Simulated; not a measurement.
C2H7SSb can be A, `[CH3][Sb]([CH3])[SH]`, or B, `[CH3][SbH][CH2]S`.

Isolated molecules relaxed with PBE0-D4/def2-TZVP; ΔE leaves out vibrations. CCSD(T)/CBS is the MP2 limit (def2-TZVPP, def2-QZVPP) plus CCSD(T) − MP2 in def2-TZVPP, frozen cores. Functionals use def2-TZVPP. B3LYP here is the variant with VWN-RPA as its local correlation; programs differ in this. def2 core potentials past Kr. For Sb outer-core shells are correlated without core-valence functions, which leaves a few kJ/mol of doubt a bond. One conformer a species, not always the lowest.

A:

```xyz
11

C     0.239    0.808    1.467
Sb   -0.061    0.888   -0.663
C     0.898   -1.006   -1.022
S    -2.316   -0.022   -0.595
H     1.298    0.956    1.686
H    -0.081   -0.161    1.851
H    -0.341    1.598    1.943
H     0.500   -1.758   -0.341
H     0.716   -1.313   -2.051
H     1.972   -0.900   -0.861
H    -2.824    0.910   -1.416
```

B:

Z-matrix (Å, degrees):
```
C
Sb 1 2.150
H 1 1.090 2 109.5
H 1 1.090 2 109.0 3 -120.3
H 1 1.090 2 109.2 3 120.7
C 2 2.179 1 96.0 3 35.5
H 2 1.715 1 94.1 3 -57.2
S 6 1.800 2 117.7 1 -45.5
H 6 1.092 2 106.8 1 73.0
H 6 1.091 2 107.9 1 -171.9
H 8 1.343 6 97.3 2 -52.7
```

Problem. Which isomer does CCSD(T)/CBS put lower? Give the gap. (Best estimate.)

Solution. The program gave: A, by 118.1 kJ/mol.

Problem. Give E(B) − E(A) in kJ/mol with HF/def2-TZVPP, PBE-D4, PBE0-D4, B2PLYP, r2SCAN-D4, B3LYP-D4, B3LYP. (Best estimate.)

Solution. The program gave: HF/def2-TZVPP 120.9, PBE-D4 113.8, PBE0-D4 115.0, B2PLYP 117.4, r2SCAN-D4 118.8, B3LYP-D4 117.0, B3LYP 118.6. None reverses the order clearly.

Largest T1 diagnostic: 0.012.

In def2-TZVPP, CCSD(T) changes the Hartree–Fock value by −9.4 kJ/mol (the triples alone add −0.8 kJ/mol) and MP2 changes it by −4.8 kJ/mol.

Wall-clock times of runs on species here (11 atoms): PBE-D4/def2-TZVPP single point (2 runs), 2.7 to 2.9 s each; PBE0-D4/def2-TZVPP single point (2 runs), 3.1 to 3.5 s each; B3LYP-D4/def2-TZVPP single point (2 runs), 4.7 to 5.5 s each; MP2/def2-QZVPP single point (2 runs), 21 to 22 s each; PBE0-D4/def2-TZVP relaxation (2 runs), 34 to 36 s each; CCSD(T)/def2-TZVPP single point (2 runs), 3.2 to 3.7 min each. They ran on 4 threads of Arm Neoverse V1 or Arm Neoverse V2. The hosts were shared, and the program was a development build.
